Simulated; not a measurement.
Rn LXXIII, 14 electrons, occupied as [Ne] 3s2 3p2. Method: Dirac Kohn-Sham, PBE, spin-unpolarised, spherical densities, point nucleus; open shells are shared between the two j in proportion to 2j + 1; computed with a radial shooting solver on a logarithmic mesh with Libxc functionals. Some entries of the table are withheld. Estimate them.

orbital,occ.,eigenvalue (eV),<1/r> (bohr^-1),<r^2> (bohr^2)
1s1/2,2,-105053.5,(1),0.0003144
2s1/2,2,-24203.72,27.64,0.004579
2p1/2,2,-23606.47,(2),(3)
2p3/2,4,-20785.16,(4),(5)
3s1/2,2,(6),10.98,0.02608
3p1/2,0.666667,(7),(8),0.02312
3p3/2,1.33333,(9),(10),0.02760

Answer. 
(1) 1s1/2 <1/r> (bohr^-1): 109.6
(2) 2p1/2 <1/r> (bohr^-1): 27.49
(3) 2p1/2 <r^2> (bohr^2): 0.003189
(4) 2p3/2 <1/r> (bohr^-1): 21.35
(5) 2p3/2 <r^2> (bohr^2): 0.004299
(6) 3s1/2 eigenvalue (eV): -9787.593
(7) 3p1/2 eigenvalue (eV): -9571.152
(8) 3p1/2 <1/r> (bohr^-1): 10.88
(9) 3p3/2 eigenvalue (eV): -8806.858
(10) 3p3/2 <1/r> (bohr^-1): 9.189

Time and hardware: the run behind this took 0.08 s (wall time) on one thread (processor not recorded).
